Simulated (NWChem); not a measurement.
# InH2OF3; SMILES of its parts O.[In]([F])([F])[F]

```xyz
7

In     0.0154     0.1944    -0.1144
F      1.9558     0.0778    -0.2594
F     -0.8732     1.8156     0.4739
F     -1.0123    -1.1772    -1.0942
O     -0.1760    -1.4961     1.3960
H     -0.6422    -2.0707     0.7586
H      0.6646    -1.9315     1.5960
```
Atoms are numbered in this order, from 1.

Program: NWChem. Coordinates come from a PBE0/def2-SVP optimisation. def2 effective core potentials on In; no spin-orbit coupling.

For level PBE/def2-SVP (core potentials):

highest occupied level (eV): -8.09
orbital gap (eV): 4.96
dipole (D): 3.64

Task: How do the values read with level PBE/STO-3G (all-electron, non-relativistic) instead?

Result: 
| Quantity | Value |
|---|---|
| highest occupied level (eV) | -0.72 |
| orbital gap (eV) | 4.06 |
| dipole (D) | 3.48 |
